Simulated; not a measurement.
`[BH2][Ga]([OH])[F]` + `N=CO` → `BOC=N` + `[OH][GaH][F]`  (cleavage of the B–Ga bond)

Program: an electronic-structure code. Geometries: PBE0-D4/def2-TZVP. ΔE: electronic, gas phase. CCSD(T)/CBS is the MP2 limit (def2-TZVPP, def2-QZVPP) plus CCSD(T) − MP2 in def2-TZVPP, frozen cores. This one scheme is used for every species. DFT in def2-TZVPP. For Ga outer-core shells are correlated without core-valence functions, which leaves a few kJ/mol of doubt a bond. Scalar relativity is left out up to krypton. Each species was taken in one conformer, which may not be the lowest.

CCSD(T)/CBS gives -1.14 eV.

Question: Another level gave -1.19 eV. Which?
A. BLYP/def2-TZVPP
B. revPBE/def2-TZVPP
C. PBE0-D4/def2-TZVPP
D. CCSD(T)/def2-TZVPP

Answer: D. CCSD(T)/def2-TZVPP -1.19, revPBE -1.03, BLYP -1.14, PBE0-D4 -1.10 eV.

Largest T1 diagnostic among the species: 0.015.

Leaving LDA and LC-ωPBE aside and taking each functional with its dispersion term where it has one, the values, not all of them listed here, spread over 0.14 eV, from CAM-B3LYP-D4 to PBE-D4. LDA lies −0.12 eV from PBE without D4. At CCSD(T), def2-SVP lies −0.19 eV from the extrapolated value and def2-TZVPP −0.04 eV. From BLYP to BHLYP (50 % exact exchange), in def2-TZVPP and without D4, ΔE moves by −0.07 eV.

CCSD(T)/CBS has its own doubt, a few kJ/mol and more with outer-core shells, so smaller differences from it don't rank the levels.

Wall-clock times of runs on species here (5 to 8 atoms): PBE-D4/def2-TZVPP single point (4 runs), 0.9 to 2.5 s each; CCSD(T)/def2-SVP single point (4 runs), 0.55 to 5 s each; PBE0-D4/def2-TZVP relaxation (4 runs), 8 to 38 s each; CCSD(T)/def2-QZVPP single point, 9.2 min. They ran on 2 threads of Arm Neoverse V1 or Arm Neoverse V2 (where recorded). Some hosts were shared with other jobs. The program was a development build.
